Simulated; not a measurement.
The gradient vanishes at this geometry of BClH (charge +1), reached from a start meant as [BClH]+.

```xyz
3

B      1.5375    -0.2457    -0.0309
Cl    -0.4277     0.6728     0.0983
H     -1.1098    -0.4270    -0.0674
```
Charge +1, spin multiplicity 1.

Q: Minimum or saddle, according to B3LYP (VWN5)-D3(BJ)/def2-TZVP, restricted?

A: Minimum. Vibrational wavenumbers (cm⁻¹): 349, 542, 2759. The finite-difference Hessian keeps the D3 coordination weights fixed. Another start of this set ends 335.4 kJ/mol lower at this level (the intended structure, bonds B1–Cl2, B1–H3; C∞v).
